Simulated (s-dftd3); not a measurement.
C3H3, charge +1, singlet, at a GFN2-xTB geometry (a state made from the parent by changing its charge); D3(op) for revpbe (s-dftd3 1.4.0).

s-dftd3 was given this input:
```
$ s-dftd3 mol.xyz --op revpbe --json dftd3.json --noedisp --grad

# file mol.xyz
6

C      1.25797872     0.12602999     0.41916556
C      0.09546177     0.00580433     0.03329170
C     -1.16600528    -0.11676867    -0.38853805
H      2.26494815     0.24117708     0.74906539
H     -1.66396864     0.70751037    -0.89936708
H     -1.72559073    -1.03908139    -0.23321361
```

Output, abridged:

```
-----------------------------------
 s i m p l e   D F T - D 3  v1.4.0
-----------------------------------

Optimized power damping: revpbe-D3(op)
--------------------
   s6        1.0000
   s8        1.4477
   s9        0.0000
   a1        0.6000
   a1        2.5000
  alp       14.0000
 beta        0.0000
--------------------

Dispersion energy:      -1.2054228484933E-02 Eh

Gradient norm:           1.3321533687497E-03 Eh/a0
--------------------------------------------------
     #    Z           dE/dx      dE/dy      dE/dz
--------------------------------------------------
     1    6 C     8.010E-04  7.876E-05  2.675E-04
     2    6 C     1.080E-04  7.162E-06  3.742E-05
     3    6 C    -5.440E-04 -5.460E-05 -1.812E-04
     4    1 H     4.176E-04  4.468E-05  1.380E-04
     5    1 H    -3.828E-04  2.355E-04 -2.356E-04
     6    1 H    -3.997E-04 -3.115E-04 -2.609E-05
--------------------------------------------------

Virial:
--------------------------------------------------
      component           x          y          z
--------------------------------------------------
          x       7.417E-03  7.753E-04  2.459E-03
          y       7.753E-04  9.777E-04 -9.677E-05
          z       2.459E-03 -9.677E-05  9.546E-04
--------------------------------------------------

[Info] JSON dump of results written to 'dftd3.json'
```
